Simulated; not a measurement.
Reactions of C2H10AlNSi (`[CH3][AlH][NH]C[SiH3]`).

Calculated with an electronic-structure code (gas phase, PBE0-D4/def2-TZVP geometries, no zero-point term in ΔE). CCSD(T)/CBS is the MP2 limit (def2-TZVPP, def2-QZVPP) plus CCSD(T) − MP2 in def2-TZVPP, frozen cores. This one scheme is used for every species. For Se outer-core shells are correlated without core-valence functions, which leaves a few kJ/mol of doubt a bond. Scalar relativity is left out up to krypton. Each species was taken in one conformer, which may not be the lowest. Close contacts that the SMILES don't draw, and that count in the energies: H···Al 1.94 Å in `B[Se][AlH][CH3]`.

**Question.** Order these by ΔE at CCSD(T)/CBS, lowest first. (Best estimate.)
A. `[CH3][AlH][NH]C[SiH3]` → `C[NH][Al]([CH3])[SiH3]`
B. `[CH3][AlH][NH]C[SiH3]` + `C[SiH2]N` → `[CH3][AlH][NH][SiH2]C` + `NC[SiH3]`
C. `[CH3][AlH][NH]C[SiH3]` + `B[SeH]` → `B[Se][AlH][CH3]` + `NC[SiH3]`
D. `[CH3][AlH][NH]C[SiH3]` + H₂S → `[SiH3]C[NH][AlH][SH]` + CH₄
E. `[CH3][AlH][NH]C[SiH3]` + `CO[SiH3]` → `CO[SiH2][AlH][CH3]` + `NC[SiH3]`
F. `[CH3][AlH][NH]C[SiH3]` + `BS` → `[CH3][AlH][BH]S` + `NC[SiH3]`
G. `[CH3][AlH][NH]C[SiH3]` → `C[SiH](N)[CH2][AlH2]`

**Answer.** D (-28.7 kcal/mol), G (-14.1 kcal/mol), C (-7.4 kcal/mol), A (-5.4 kcal/mol), B (-2.9 kcal/mol), E (+26.3 kcal/mol), F (+29.6 kcal/mol).

Largest T1 diagnostic: 0.015, for `BS`.

Wall times of runs on species here (3 to 15 atoms): PBE0-D4/def2-TZVPP single point (15 runs), 0.25 to 4.8 s each; PBE0-D4/def2-TZVP vibrational analysis (11 runs), 1.7 s to 5 min each. They ran on 2 to 4 threads of various AMD EPYC, Arm Neoverse and Intel Xeon processors (where recorded). Some hosts were shared with other jobs. The program was a development build.
